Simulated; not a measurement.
All-electron atom: Fr4+ in [Hg] 6p3.

Calculated with a radial shooting solver on a logarithmic mesh with Libxc functionals: scalar-relativistic Kohn-Sham, exchange-only LDA, spin-polarised, spherical densities, point nucleus; open shells are filled with parallel spins first (spin-orbit coupling, left out, can overturn this in heavy ions).

Energy parts (eV):
total: -659426.91
kinetic: 759878.90
electron-nucleus: -1654421.39
Hartree: 246140.31
exchange: -11024.73

Orbitals (lengths in bohr, moments of r in powers of bohr; <r^-3> diverges for s and p1/2):
| orbital | occ. | eigenvalue (eV) | <1/r> | <r^-3> |
|---|---|---|---|---|
| 1s up | 1 | -101381.1 | 111.5 | - |
| 1s down | 1 | -101381.0 | 111.5 | - |
| 2s up | 1 | -18579.00 | 26.23 | - |
| 2s down | 1 | -18578.95 | 26.23 | - |
| 2p up | 3 | -15710.03 | 22.50 | 37590 |
| 2p down | 3 | -15709.95 | 22.50 | 37590 |
| 3s up | 1 | -4611.627 | 9.701 | - |
| 3s down | 1 | -4611.561 | 9.701 | - |
| 3p up | 3 | -3803.553 | 8.635 | 8918 |
| 3p down | 3 | -3803.482 | 8.635 | 8918 |
| 3d up | 5 | -3042.443 | 8.063 | 1039 |
| 3d down | 5 | -3042.378 | 8.063 | 1039 |
| 4s up | 1 | -1144.227 | 4.211 | - |
| 4s down | 1 | -1144.122 | 4.211 | - |
| 4p up | 3 | -879.8138 | 3.746 | 2272 |
| 4p down | 3 | -879.7003 | 3.746 | 2272 |
| 4d up | 5 | -593.8550 | 3.379 | 237.8 |
| 4d down | 5 | -593.7307 | 3.380 | 237.8 |
| 4f up | 7 | -283.2117 | 3.019 | 51.11 |
| 4f down | 7 | -283.0795 | 3.019 | 51.12 |
| 5s up | 1 | -260.6464 | 1.847 | - |
| 5s down | 1 | -260.3560 | 1.847 | - |
| 5p up | 3 | -182.2380 | 1.592 | 489.7 |
| 5p down | 3 | -181.8896 | 1.594 | 490.7 |
| 5d up | 5 | -96.2771 | 1.275 | 38.67 |
| 5d down | 5 | -95.5778 | 1.284 | 39.22 |
| 6s up | 1 | -65.9234 | 0.7697 | - |
| 6s down | 1 | -63.1424 | 0.7829 | - |
| 6p up | 3 | -47.5173 | 0.6348 | 80.61 |
| 6p down | 0 | -44.2106 | 0.6403 | 83.09 |

The highest occupied level is 6p up at -47.517 eV. The density falls to 0.001 e/bohr^3 at r = 3.57 bohr.

Time and hardware: the calculation behind this needed 0.34 s (wall time) on one thread (processor not recorded).
